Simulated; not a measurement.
A set of 12 reactions (atomization), with CCSD(T)/CBS values in kJ/mol:

```
                                                        reaction      ΔE
                                    `CC1CCO1` → 4 C• + 8 H• + O•  5214.4
        `N[SiH](Cl)[AlH][OH]` → Al• + Cl• + 5 H• + N• + O• + Si•  3319.6
                    `C[C@@H]1CCC[C@@H](O)C1` → 7 C• + 14 H• + O•  9043.5
      `N=[C](Cl)[Ga]([F])[Cl]` → C• + 2 Cl• + F• + Ga• + H• + N•  2424.6
                          `CB(F)CI` → B• + 2 C• + F• + 5 H• + I•  3837.3
                  `[CH3][In]1[CH2][S]1` → 2 C• + 5 H• + In• + S•  2978.0
`[OH][Zn][N]([SiH3])[SiH3]` → 7 H• + N• + O• + 2 Si• + Zn (atom)  3658.4
                     `C=N[SiH2]CF` → 2 C• + F• + 6 H• + N• + Si•  4022.4
              `[CH3][AlH][S][GaH2]` → Al• + C• + Ga• + 6 H• + S•  3060.2
                    `CN([SiH3])CO` → 2 C• + 9 H• + N• + O• + Si•  5004.8
              `[OH][In]([SH])[SeH]` → 3 H• + In• + O• + S• + Se•  1996.8
         `F[B-]1(F)OC=CC=[O+]1` → B• + 3 C• + 2 F• + 3 H• + 2 O•  5303.9
```

Gas-phase electronic energies from the program, PBE0-D4/def2-TZVP geometries. CBS: MP2 limit from def2 TZ/QZ plus the TZ coupled-cluster correction, frozen cores. This one scheme is used for every species, atoms too. For atomizations the MP2-based limit and the directly extrapolated one differ by several kJ/mol either way, and by 10 to 25 for some Ge, Se and Sn compounds, so smaller differences from it don't rank the levels. Functionals use def2-TZVPP. B3LYP here is the variant with VWN-RPA as its local correlation; programs differ in this. No spin–orbit coupling; open shells (•) take unrestricted orbitals. Spin–orbit coupling would lower the free atoms: a little for Al, B, C, Cl, F, O, S, Si; clearly for Ga, Se; strongly for I, In. Elements past krypton have def2 core potentials. For Ga, I, In, Se outer-core shells are correlated without core-valence functions, so the limit isn't a true one: a few kJ/mol of doubt a bond, and 10 to 20 or more in all where bonds break to atoms. Scalar relativity is left out up to krypton. One conformer a species, not always the lowest.

**Question.** Give the mean, mean absolute and largest difference (level minus CCSD(T)/CBS, kJ/mol) for: revPBE-D4, r2SCAN-D4, B97M-V, B3LYP-D4, BHLYP-D4, ωB97X-V, PBE, revPBE, BLYP, B3LYP, HF/def2-SVP, SCS-MP2/def2-TZVPP, SCS-MP2/def2-QZVPP, CCSD/CBS(def2). (Estimate.)

**Answer.** The calculation gave: 
| level | mean | mean absolute | largest |
| --- | --- | --- | --- |
| revPBE-D4 | -29.0 | 43.4 | -113.5 |
| r2SCAN-D4 | 8.9 | 21.0 | 79.3 |
| B97M-V | 6.4 | 17.2 | 45.2 |
| B3LYP-D4 | -17.8 | 23.3 | -64.0 |
| BHLYP-D4 | -138.3 | 138.3 | -225.9 |
| ωB97X-V | 9.7 | 13.9 | 22.3 |
| PBE | 52.8 | 75.0 | 213.8 |
| revPBE | -103.8 | 103.8 | -193.2 |
| BLYP | -76.9 | 77.4 | -174.0 |
| B3LYP | -58.1 | 58.1 | -94.9 |
| HF/def2-SVP | -1138.7 | 1138.7 | -2170.8 |
| SCS-MP2/def2-TZVPP | -61.5 | 61.5 | -122.1 |
| SCS-MP2/def2-QZVPP | 12.0 | 18.8 | 49.0 |
| CCSD/CBS(def2) | -66.8 | 66.8 | -118.0 |

The largest T1 diagnostic in the set is 0.018, for Al• (customary mark 0.045).

CCSD(T)/CBS is a level of theory with its own doubt, and the functionals carry their triple-zeta basis error, so these figures describe this set and don't rank the functionals.

Wall times of runs on species here (7 to 22 atoms): revPBE-D4/def2-TZVPP single point (12 runs), 1 to 3.2 s each on 2 to 4 threads, plus one NVIDIA H100 GPU for one of the runs; PBE0-D4/def2-TZVPP single point (12 runs), 1.4 to 3.9 s each on 2 to 4 threads, plus one NVIDIA H100 GPU for one of the runs; B3LYP-D4/def2-TZVPP single point (12 runs), 2.2 to 6 s each on 2 to 4 threads, plus one NVIDIA H100 GPU for one of the runs; B97M-V/def2-TZVPP single point (12 runs), 3.4 to 11 s each on 2 to 4 threads, plus one NVIDIA H100 GPU for one of the runs; PBE0-D4/def2-TZVP relaxation (12 runs), 10 to 98 s each on 2 to 4 threads, plus one NVIDIA H100 GPU for one of the runs; PBE0-D4/def2-TZVP vibrational analysis (11 runs), 71 s to 4.2 min each on 4 threads. They ran on various AMD EPYC, Arm Neoverse and Intel Xeon processors. The hosts and some GPUs were shared with other jobs. The program was a development build.
